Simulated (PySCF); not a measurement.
How methods differ on the ionisation energy of Th⁷²⁺

Th⁷²⁺ [Ar] → Th⁷³⁺ [Ne] 3s2 3p5 [3p1/2^2 3p3/2^3, M_J = 3/2], as a difference of total energies. All numbers are calculated (PySCF 2.14, the two-component X2C-1e Hamiltonian, in an even-tempered Gaussian basis (17 s from 27 bohr⁻², ratio 2.4; 15 p from 35 bohr⁻², ratio 2.4; 4 d from 120 bohr⁻², ratio 2.6; 4 f from 190 bohr⁻², ratio 2.6)). Correlated levels: 1s2 frozen; the 50 highest virtual spinors dropped. "Screened" scales the spin-orbit matrix elements by Boettger's factors to mimic the two-electron term; Breit and QED terms are absent.

```json
{"method": "GHF (spin-free)", "ionisation energy (eV)": "9473.7"}
{"method": "GMP2 (spin-free)", "ionisation energy (eV)": "9474.9"}
{"method": "GHF (screened spin-orbit)", "ionisation energy (eV)": "9223.9"}
{"method": "GMP2 (screened spin-orbit)", "ionisation energy (eV)": "9225.2"}
```

Breit and QED terms and the two-electron picture change are absent.

The spin-free rows lack the spin-orbit shift.

For comparison: 9220 ± 70 eV (theoretical estimate listed by NIST; NIST Atomic Spectra Database, ionization energies).
